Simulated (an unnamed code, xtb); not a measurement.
Stretching the Ge1–H2 bond in FGeH (SMILES [F][GeH]) (multiplicity 1 held, fragments rigid). Energies count from the point at 1.615 Å.
Geometry at that point (charge 0, multiplicity 1):
```xyz
3

Ge    -0.11370    -0.22691     0.28077
H     -0.98452    -1.05346    -0.79918
F      0.51367     0.92383    -0.90949
```

```tsv
level	energy at R = 5.168 Å (kcal/mol)	cost
GFN2-xTB	88.64	-
R-HF/cc-pVDZ	145.70	-
U-HF/cc-pVDZ	50.74	-
R-MP2/cc-pVDZ	93.42	-
U-MP2/cc-pVDZ	64.42	-
R-SCS-MP2/cc-pVDZ	84.25	-
U-SCS-MP2/cc-pVDZ	66.82	-
R-CCSD/cc-pVDZ	76.24	-
U-CCSD/cc-pVDZ	67.69	-
R-CCSD(T)/cc-pVDZ	56.54	-
U-CCSD(T)/cc-pVDZ	67.85	-
R-CCSDT/cc-pVDZ	68.42	-
R-CCSDT(Q)/cc-pVDZ	67.62	-
CASSCF(2,2)/cc-pVDZ	62.51	-
SC-NEVPT2 on CASSCF(2,2)/cc-pVDZ	64.29	×1
FIC-NEVPT4(SD) on CASSCF(2,2)/cc-pVDZ	66.56	×1
FIC-MRCISD on CASSCF(2,2)/cc-pVDZ	67.37	-
FIC-MRCISD+Q on CASSCF(2,2)/cc-pVDZ	67.79	×1
```

The rows run from 50.74 (U-HF/cc-pVDZ) to 145.70 kcal/mol (R-HF/cc-pVDZ). In cc-pVDZ the value moves R-HF 145.70, R-MP2 93.42, R-CCSD 76.24, R-CCSD(T) 56.54, a shift of -89.16 from R-HF to R-CCSD(T). With the bond stretched this far, R-CCSD ends too high and R-CCSD(T) falls too low (R-CCSDT(Q) gives 67.62 and FIC-MRCISD+Q 67.79): this is a failure of those two methods on a closed-shell reference, and neither value is the bond's true energy.

R- and RO- levels are restricted; in cc, def2 and unpolarised 6-31G sets they are followed outwards from rest. Unrestricted levels (U-) break spin symmetry where that is lower. Active spaces are followed from a long bond inwards. Levels need not reach the same state.

Cores are frozen in the correlated methods. Filled d and f shells under p-block atoms count as core.

Doubts at one or more of the structures used: a restricted determinant that unrestricted orbitals would lower (R-HF/cc-pVDZ, R-MP2/cc-pVDZ, R-SCS-MP2/cc-pVDZ, R-CCSD/cc-pVDZ, R-CCSD(T)/cc-pVDZ, R-CCSDT/cc-pVDZ, R-CCSDT(Q)/cc-pVDZ); a spin-contaminated determinant (U-HF/cc-pVDZ, U-MP2/cc-pVDZ, U-SCS-MP2/cc-pVDZ, U-CCSD/cc-pVDZ, U-CCSD(T)/cc-pVDZ); other coupled-cluster roots lie near (R-CCSD/cc-pVDZ, R-CCSD(T)/cc-pVDZ, R-CCSDT/cc-pVDZ, R-CCSDT(Q)/cc-pVDZ); T1 above 0.05 (R-CCSD/cc-pVDZ, R-CCSD(T)/cc-pVDZ, R-CCSDT/cc-pVDZ, R-CCSDT(Q)/cc-pVDZ).

Programs: unnamed code (Gaussian basis) for Hartree–Fock, density functionals and correlated methods; xtb for the GFN methods.  The GFN methods have no spin term and hold the electronic entropy of 300 K.

Costs are rough ratios of core time to FIC-MRCISD+Q on CASSCF(2,2)/cc-pVDZ (about 1.6 s over the structures, on one shared machine); a dash marks a level with no comparable run of its own.

The unnamed code is an electronic-structure program.
